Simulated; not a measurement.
Exchange energies: the exact (Fock) value of the Kohn-Sham orbitals and density-functional approximations, as 100 (|E| - |E exact|)/|E exact|, negative where the magnitude is too small. Species: Be2+ [He]; Hs+ [Rn] 5f14 6d5 7s2; Am2+ [Rn] 5f7. Calculated with a radial shooting solver on a logarithmic mesh with Libxc functionals: non-relativistic Kohn-Sham, exchange-only B88, spin-polarised, spherical densities, point nucleus. Every spin shell is full or empty, so the densities are truly spherical. Functionals are evaluated on that one density, not self-consistently.

| functional | Be2+ | Hs+ | Am2+ |
|---|---|---|---|
| exact (hartree) | -2.26616 | -561.065 | -454.522 |
| LDA | -14.00 | -3.32 | -3.52 |
| PBEsol | -5.94 | -1.60 | -1.67 |
| revPBE | -0.11 | -0.27 | -0.26 |
| RPBE | +0.13 | -0.24 | -0.23 |
| WC | -3.60 | -0.56 | -0.58 |
| SOGGA | -6.16 | -1.60 | -1.68 |
| B86b | -0.62 | -0.03 | -0.01 |
| APBE | 0.00 | +0.18 | +0.21 |
| TPSS | +0.24 | -0.50 | -0.47 |
| r2SCAN | +0.26 | -0.26 | -0.22 |
| Tao-Mo | +0.35 | -0.83 | -0.83 |
| TASK | +0.26 | -1.62 | -1.70 |

Time and hardware: 3 timed runs behind this needed 0.11 to 0.5 s of wall time each, on one thread (processor not recorded).
